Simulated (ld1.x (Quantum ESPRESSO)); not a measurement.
Ga (Z = 31): excitation energies, all-electron against PAW

* Element: Ga
* Generator: ld1.x (Quantum ESPRESSO) 7.5
* Type: PAW
* Functional: PBEsol
* Relativity: scalar-relativistic
* Frozen core: [Ar]
* Valence charge: 13
* Reference configuration: 3d10 4s2 4p1
* Partial waves: 4s (bound): rcut 1.60, rcutus 2.15 bohr; 4s channel at -0.25 Ry: rcut 1.60, rcutus 2.15 bohr; 4p (bound): rcut 1.65, rcutus 2.25 bohr; 4p channel at 3.35 Ry: rcut 1.65, rcutus 2.25 bohr; 3d (bound): rcut 0.65, rcutus 0.75 bohr; 3d channel at 2 Ry: rcut 0.65, rcutus 0.75 bohr
* Local potential: all-electron potential smoothed inside 1.65 bohr (lloc = -1)
* Core correction: Bessel-smoothed model core inside 0.70 bohr
* Augmentation charge: PSQ, inside the norm-conserving radii

Energies are relative to the spin-unpolarised reference configuration 3d10 4s2 4p1; without spin polarisation the order of configurations can differ from experiment.

```json
{"valence configuration": "3d10 4s2 4p0", "charge": "+1", "ΔE all-electron (eV)": "5.679", "error AE − PS (meV)": "-0.7"}
{"valence configuration": "3d10 4s1 4p0", "charge": "+2", "ΔE all-electron (eV)": "26.815", "error AE − PS (meV)": "-4.6"}
{"valence configuration": "3d10 4s0 4p0", "charge": "+3", "ΔE all-electron (eV)": "57.936", "error AE − PS (meV)": "-17"}
{"valence configuration": "3d10 4s2 4p0.5", "charge": "+0.5", "ΔE all-electron (eV)": "2.027", "error AE − PS (meV)": "-0.2"}
{"valence configuration": "3d9 4s2 4p1", "charge": "+1", "ΔE all-electron (eV)": "27.710", "error AE − PS (meV)": "-133"}
{"valence configuration": "3d9 4s2 4p2", "charge": "0", "ΔE all-electron (eV)": "20.321", "error AE − PS (meV)": "-131"}
{"valence configuration": "3d10 4s1 4p2", "charge": "0", "ΔE all-electron (eV)": "6.551", "error AE − PS (meV)": "-0.9"}
```

Levels in the configuration 3d10 4s2 4p0:

| level | all-electron (eV) | pseudo (eV) |
| --- | --- | --- |
| 3d | -27.458 | -27.455 |
| 4s | -16.362 | -16.362 |

The calculation behind this needed 3.2 s of wall time on one thread (processor not recorded).
